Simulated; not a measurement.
Problem. Md88+, 13 electrons, occupied as [Ne] 3s2 3p1 (the NIST ground configuration). All-electron calculation, scalar-relativistic Kohn-Sham, exchange-only LDA, spin-polarised, spherical densities, point nucleus; open shells are filled with parallel spins first (spin-orbit coupling, left out, can overturn this in heavy ions). Program: a radial shooting solver on a logarithmic mesh with Libxc functionals. Some entries of the table are withheld. Estimate them.

orbital,occ.,eigenvalue (eV),<r> (bohr)
1s up,1,-155822.1,0.01177
1s down,1,-155815.6,0.01176
2s up,1,-37269.33,(1)
2s down,1,-37263.56,(2)
2p up,3,-31536.85,0.04685
2p down,3,-31529.73,0.04684
3s up,1,-15054.12,0.1199
3s down,1,-15031.70,0.1199
3p up,1,(3),0.1234
3p down,0,(4),0.1234

Solution. 
(1) 2s up <r> (bohr): 0.04893
(2) 2s down <r> (bohr): 0.04892
(3) 3p up eigenvalue (eV): -13412.48
(4) 3p down eigenvalue (eV): -13390.18

Time and hardware: the run behind this took 0.11 s of wall time on one thread (processor not recorded).
